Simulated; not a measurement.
The numbers below are computed, except where a source is named.
All-electron atom: Mn I in [Ar] 3d5 4s2. Level of theory: non-relativistic Kohn-Sham, exchange-only PBE, spin-polarised, spherical densities, point nucleus; open shells are filled with parallel spins first (a radial shooting solver on a logarithmic mesh with Libxc functionals).

Unscreened Slater integrals over Kohn-Sham orbitals (hartree). They are taken over the spin-up orbitals.

\begin{tabular}{lr}
integral & value \\ \hline
F0(4s,4s) & 0.29565 \\
F0(4s,3d) & 0.37672 \\
G2(4s,3d) & 0.048321 \\
F0(4s,3p) & 0.38687 \\
G1(4s,3p) & 0.021183 \\
F0(4s,3s) & 0.38834 \\
G0(4s,3s) & 0.015090 \\
F0(3d,3d) & 0.79082 \\
F2(3d,3d) & 0.35732 \\
F4(3d,3d) & 0.22074 \\
F0(3d,3p) & 0.87997 \\
F2(3d,3p) & 0.40882 \\
G1(3d,3p) & 0.50716 \\
G3(3d,3p) & 0.30523 \\
F0(3d,3s) & 0.89930 \\
G2(3d,3s) & 0.38233 \\
F0(3p,3p) & 0.99720 \\
F2(3p,3p) & 0.49839 \\
F0(3p,3s) & 1.0215 \\
G1(3p,3s) & 0.67681 \\
F0(3s,3s) & 1.0481 \\
\end{tabular}

Derived for the open shells (J is the average intra-shell exchange parameter used in DFT+U). 3d: Racah B = F2/49 - 5 F4/441 = 0.004790 hartree, C = 35 F4/441 = 0.01752 hartree, C/B = 3.66, F4/F2 = 0.618, J = (F2 + F4)/14 = 0.04129 hartree.

Time and hardware: the calculation behind this needed 0.23 s of wall time on one thread (processor not recorded).
